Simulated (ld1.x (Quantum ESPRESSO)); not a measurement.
**Logarithmic derivatives: Pa (Z = 91), ultrasoft**

protactinium, ultrasoft, made with ld1.x (Quantum ESPRESSO) 7.5 (PBEsol, scalar-relativistic). Core [Xe] 4f14 5d10, reference 5f2 6s2 6p6 6d1 7s2 7p0. Waves: 6s (bound): rcut 1.90, rcutus 2.05 bohr; 7s (bound): rcut 1.90, rcutus 2.05 bohr; 6p (bound): rcut 2.55, rcutus 3.30 bohr; 7p (bound, empty): rcut 2.55, rcutus 3.30 bohr; 6d (bound): rcut 3.15, rcutus 4.20 bohr; 6d channel at 0.2 Ry: rcut 3.15, rcutus 4.20 bohr; 5f (bound): rcut 1.65, rcutus 1.85 bohr; 5f channel at 4.75 Ry: rcut 1.65, rcutus 1.85 bohr. Local part: all-electron potential smoothed inside 1.80 bohr (lloc = -1). Core correction: Bessel-smoothed model core, default radius (core density twice the valence density). Augmentation charge: PSQ, radius 1.50 bohr.

The phase is arctan(r·u′/u) with u = r·R(r), unwrapped; energies in Ry, scanned from -5 to 5 Ry. A pole is an energy at which the radial function vanishes at the test radius. The pseudo phase is shifted by a multiple of π to meet the all-electron one at the reference energy, and phase errors are pseudo minus all-electron; the curves can meet again beyond the range given. Levels narrower than the energy grid can be missing from the lists of poles.

```csv
channel,radius (bohr),reference energy (Ry),"poles, all-electron","poles, pseudo",unbroken range about the reference energy with phases within 0.05 rad,phase error 1 Ry above the reference energy (rad)
s,4.57,-0.31,"0.17, 3.07","0.16, 0.35, 3.11",below 0.3,-3.136
p,4.57,-0.08,"-1.64, 0.90, 4.11","-1.64, 0.67, 2.53",-1.2 to 0.5,-0.142
d,4.57,-0.18,"0.01, 2.17","0.01, 0.76, 4.81",below 0.5,-2.244
f,4.57,-0.17,"-0.16, 1.55, 4.19","-0.16, 1.55, 4.20",below 2.6,+0.008
```

The ghost test of this file was not conclusive. Its overlap operator is not positive definite in a basis up to 400 Ry (lowest eigenvalue p -0.33, d -0.11), so the file is unfit for use: the generalised eigenproblem breaks down once the basis is large enough, and its test numbers describe a broken file.

Phases in the d channel:

```tsv
E (Ry)	all-electron	pseudo
-5.00	1.472	1.471
-4.74	1.469	1.468
-4.48	1.466	1.465
-4.22	1.463	1.461
-3.96	1.459	1.458
-3.70	1.455	1.454
-3.44	1.451	1.449
-3.18	1.446	1.444
-2.92	1.440	1.438
-2.66	1.434	1.431
-2.40	1.426	1.423
-2.14	1.417	1.413
-1.88	1.406	1.402
-1.62	1.391	1.387
-1.36	1.373	1.368
-1.10	1.346	1.341
-0.84	1.302	1.296
-0.58	1.208	1.202
-0.32	0.721	0.714
-0.06	-1.469	-1.470
0.20	-1.723	-1.723
0.46	-1.887	-1.910
0.72	-2.235	-4.535
0.98	-3.565	-5.023
1.24	-4.346	-5.377
1.50	-4.544	-6.272
1.76	-4.633	-7.160
2.02	-4.687	-7.471
2.28	-4.729	-7.604
2.54	-4.768	-7.676
2.80	-4.810	-7.722
3.06	-4.868	-7.754
3.32	-4.971	-7.778
3.58	-5.270	-7.797
3.84	-6.725	-7.812
4.10	-7.497	-7.826
4.36	-7.667	-7.837
4.62	-7.739	-7.847
4.88	-7.781	-7.856
```

The run behind this needed 2.8 s of wall time on one thread (processor not recorded).
